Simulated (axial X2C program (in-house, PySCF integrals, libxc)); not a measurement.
## A run on DbO⁻ that gave no curve

A calculation with an in-house relativistic program for diatomic molecules was to scan the bond of DbO⁻, spin-free and two-component.

The run was started with this input:
```json
{"zs": [105, 8], "q": -1, "bas": ["dyall-acv3z", "dyall-av3z"], "levels": ["PBE0", "HF", "M06"], "cc": true, "r0": 1.93, "thr": -1.0, "nmax": 90, "npts": 10, "nst": 2, "ntry": 6}
```
```bash
python so2c.py task.json out
```

Keys: zs atomic numbers; q charge; bas basis sets; levels methods; cc coupled cluster on or off; r0 starting distance in Å; thr threshold in hartree for freezing inner shells (an s shell follows its p shell); nmax most natural virtual spinors; npts points on the curve; nst determinants followed; ntry starts of the search. HF also brings MP2.

Outcome:

It hit its time limit before the bond scan began.
